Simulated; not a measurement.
Reactions of C₂H₄O₂S, SMILES `O=COCS`.

Calculated with an electronic-structure code (gas phase, PBE0-D4/def2-TZVP geometries, no zero-point term in ΔE). CBS: MP2 limit from def2 TZ/QZ plus the TZ coupled-cluster correction, frozen cores. This one scheme is used for every species. Double bonds are as drawn, so ΔE can hold a change between cis and trans. Functionals use def2-TZVPP. For Ga outer-core shells are correlated without core-valence functions, which leaves a few kJ/mol of doubt a bond. Scalar relativity is left out up to krypton. One conformer a species, not always the lowest. Close contacts that the SMILES don't draw, and that count in the energies: Ga···S 2.62 Å in `S[CH2][GaH2]`.

| reaction | ωB97M-V (kJ/mol) | B2PLYP (kJ/mol) |
| --- | --- | --- |
| `O=COCS` + `N=CBO` → `OB/C=N/CS` + `O=CO` | -21 | -25 |
| `O=COCS` + `F[SiH2][SiH3]` → `O=C[SiH](F)[SiH3]` + `OCS` | 66 | 69 |
| `O=COCS` + NH₃ → `NCOC=O` + H₂S | -9 | -10 |
| `O=COCS` + `F/C=C/F` → `O=C/C(F)=C/F` + `OCS` | 43 | 42 |
| `O=COCS` + `[GaH3]` → `S[CH2][GaH2]` + `O=CO` | -80 | -80 |

**Question.** Give the CCSD(T)/CBS values in the same order. (Best estimate.)

**Answer.** Computed: -24, 61, -5, 40, -91 kJ/mol.

Largest T1 diagnostic: 0.016, for `O=CO`.

Wall-clock times of runs on species here (3 to 12 atoms): PBE0-D4/def2-TZVPP single point (14 runs), 0.25 to 4 s each; PBE0-D4/def2-TZVP vibrational analysis (11 runs), 2.9 s to 3 min each. They ran on 2 to 4 threads of various AMD EPYC, Arm Neoverse and Intel Xeon processors (where recorded). Some hosts were shared, so the times are rough. The program was a development build.
